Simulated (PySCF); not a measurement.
# How methods differ on the ionisation energy of No⁵⁸⁺

No⁵⁸⁺ [Kr] 4d8 (3F) → No⁵⁹⁺ [Kr] 4d7 (4F), as a difference of total energies. All numbers are calculated (PySCF 2.14, the non-relativistic Hamiltonian (point nucleus), in an uncontracted even-tempered set (17 s from 8.9 bohr⁻², ratio 2.5; 11 p from 12 bohr⁻², ratio 2.5; 8 d from 12 bohr⁻², ratio 2.5; 4 f from 53 bohr⁻², ratio 2.7; 3 g from 80 bohr⁻², ratio 2.7)). Correlated levels: outer shells: [Ar] 3d10 frozen; virtual orbitals above 40 to 60 times the deepest correlated orbital energy dropped. The calculations carry no spin-orbit coupling.

```
                method  ionisation energy (eV)
                   UHF                  3800.4
                   LDA                  3802.8
                   PBE                  3802.7
                  PBE0                  3802.7
                r2SCAN                  3802.9
                  MN15                  3806.6
                 M06-L                  3803.7
    MP2 (outer shells)                  3800.7
SCS-MP2 (outer shells)                  3800.7
```

Spin-orbit coupling is strong in these open shells (close to jj coupling). The scalar numbers leave it out and a first-order estimate fails, so it can dominate the gap to the real levels.

All relativistic terms are absent from these numbers, so their closeness to the reference says little about the methods.

For comparison: 3790 ± 6 eV (theoretical estimate listed by NIST; NIST Atomic Spectra Database, ionization energies).
